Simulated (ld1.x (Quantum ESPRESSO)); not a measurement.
astatine: excitation energies, all-electron against TM

| Item | Value |
| --- | --- |
| Element | At |
| Generator | ld1.x (Quantum ESPRESSO) 7.5 |
| Type | norm-conserving Troullier–Martins (Kleinman–Bylander form) |
| Functional | LDA (PZ) |
| Relativity | scalar-relativistic |
| Frozen core | [Xe] 4f14 |
| Valence charge | 17 |
| Reference configuration | 5d10 6s2 6p5 |
| Partial waves | 6s (bound): rc 1.50 bohr; 6p (bound): rc 2.30 bohr; 5d (bound): rc 1.65 bohr |
| Local potential | the d channel |
| Core correction | none |

Energies are relative to the spin-unpolarised reference configuration 5d10 6s2 6p5; without spin polarisation the order of configurations can differ from experiment. Spin-polarised rows fill each open shell by Hund’s rule, majority spin first. Not all tests gave a result: 3 of 9 tests not solved or not reliable. Left out of the table: 5d10 6s2 6p1 (solver errors, printed error -14.7 eV); 5d9 6s2 6p5 (solver errors, printed error -2083 eV); 5d9 6s2 6p6 (solver errors, printed error -2472 eV).

```
        valence configuration  charge  ΔE all-electron (eV)  error AE − PS (meV)
                 5d10 6s2 6p3      +2                29.654                  -18
                 5d10 6s2 6p2      +3                57.609                  -29
                 5d10 6s1 6p6       0                12.982                  -10
5d10 6s2 6p5 (spin-polarised)       0                -0.110                 +2.7
5d10 6s2 6p4 (spin-polarised)      +1                10.181                 +8.0
```

Problem. What are ΔE and the potential's error for 5d10 6s2 6p4?

Solution. ΔE = 10.692 eV all-electron; the error (AE − PS) is -6.6 meV.

Note: ghost states, extra bound levels that the all-electron valence spectrum of the same l lacks: s at -112.0 eV, p at -37.0 eV. A true bound ghost makes a file unfit for plane-wave use.

Run time: the run behind this needed 2.2 s on one thread (processor not recorded).
